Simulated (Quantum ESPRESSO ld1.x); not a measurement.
This ld1.x (Quantum ESPRESSO 7.5) run is given with its output. Can the result be used, and if not, why?

```
 &input
    atom='Cm',
    iswitch=1,
    rel=1,
    lsd=1,
    dft='PW',
    config='[Rn] 5f9 7s1',
    verbosity='high',
    prefix='ld1',
    max_out_wfc=37,
    file_charge='ld1.rho',
 /
```

```
     Program LD1 v.7.5 starts

     Message from routine scf:
     warning: convergence not achieved
     --------------------------- All-electron run ----------------------------

     scalar relativistic calculation

     atomic number is 96.00
     dft =PW   lsd =1 sic =0 latt =0  beta=0.20 tr2=1.0E-14
     Exchange-correlation= PW
                           (   1   4   0   0   0   0   0)
     mesh =2147 r(mesh) =  99.84828 a.u. xmin = -8.00 dx = 0.00800
     1 Ry =  13.60569312 eV, c = 137.03599908

     n l     nl                  e(Ry)          e(Ha)          e(eV)
     1 0     1S 1( 1.00)   -9472.930181329   -4736.465090664-128885.7810227
     2 0     2S 1( 1.00)   -1800.537205484    -900.268602742 -24497.5566744
     2 1     2P 1( 3.00)   -1471.025984111    -735.512992055 -20014.3281158
     3 0     3S 1( 1.00)    -460.657116744    -230.328558372  -6267.5593653
     3 1     3P 1( 3.00)    -370.214380596    -185.107190298  -5037.0232521
     4 0     4S 1( 1.00)    -120.109282782     -60.054641391  -1634.1700427
     4 1     4P 1( 3.00)     -90.642469253     -45.321234626  -1233.2536206
     3 2     3D 1( 5.00)    -297.231740593    -148.615870297  -4044.0438489
     5 0     5S 1( 1.00)     -27.134823009     -13.567411504   -369.1880748
     5 1     5P 1( 3.00)     -17.822230776      -8.911115388   -242.4838027
     4 2     4D 1( 5.00)     -62.914668936     -31.457334468   -855.9976785
     6 0     6S 1( 1.00)      -3.951950661      -1.975975330    -53.7690279
     5 2     5D 1( 5.00)      -8.566834876      -4.283417438   -116.5577264
     4 3     4F 1( 7.00)     -34.152760959     -17.076380479   -464.6719849
     6 1     6P 1( 3.00)      -1.808017222      -0.904008611    -24.5993275
     5 3     5F 1( 7.00)       0.000000000       0.000000000      0.0000000
     7 0     7S 1( 1.00)      -0.427274452      -0.213637226     -5.8133651
     1 0     1S 2( 1.00)   -9472.929727130   -4736.464863565-128885.7748430
     2 0     2S 2( 1.00)   -1800.534460946    -900.267230473 -24497.5193330
     2 1     2P 2( 3.00)   -1471.023430052    -735.511715026 -20014.2933660
     3 0     3S 2( 1.00)    -460.617844979    -230.308922489  -6267.0250458
     3 1     3P 2( 3.00)    -370.173503285    -185.086751642  -5036.4670880
     4 0     4S 2( 1.00)    -120.079663170     -60.039831585  -1633.7670474
     4 1     4P 2( 3.00)     -90.614959405     -45.307479703  -1232.8793300
     3 2     3D 2( 5.00)    -297.198490716    -148.599245358  -4043.5914613
     5 0     5S 2( 1.00)     -27.006205072     -13.503102536   -367.4381386
     5 1     5P 2( 3.00)     -17.661133346      -8.830566673   -240.2919605
     4 2     4D 2( 5.00)     -62.884451443     -31.442225721   -855.5865485
     6 0     6S 2( 1.00)      -3.768914577      -1.884457288    -51.2786951
     5 2     5D 2( 5.00)      -8.377601592      -4.188800796   -113.9830764
     4 3     4F 2( 7.00)     -34.110878544     -17.055439272   -464.1021456
     6 1     6P 2( 3.00)      -1.665454706      -0.832727353    -22.6596656
     5 3     5F 2( 2.00)      -0.113593155      -0.056796577     -1.5455136
     7 0     7S 2( 0.00)      -0.356991939      -0.178495970     -4.8571228

     final scf error:  1.4E+02 reached in 201 iterations

     Etot =  -61312.604128 Ry,  -30656.302064 Ha, -834200.476333 eV
     Total magnetization:    6.00 Bohr mag.

     Ekin =   75856.365745 Ry,   37928.182872 Ha, 1032078.433747 eV
     Encl = -158185.012338 Ry,  -79092.506169 Ha,-2152216.734528 eV
     Eh   =   21989.723722 Ry,   10994.861861 Ha,  299185.432819 eV
     Exc  =    -973.681256 Ry,    -486.840628 Ha,  -13247.608371 eV
```

Answer. No. The cycle did not converge: no bound state was found for the occupied 5f up in the last potential (the eigenvalue is printed as zero or positive), so the printed total energy is not to be used.

The run behind this lasted 6.9 s of wall time on one thread (processor not recorded).
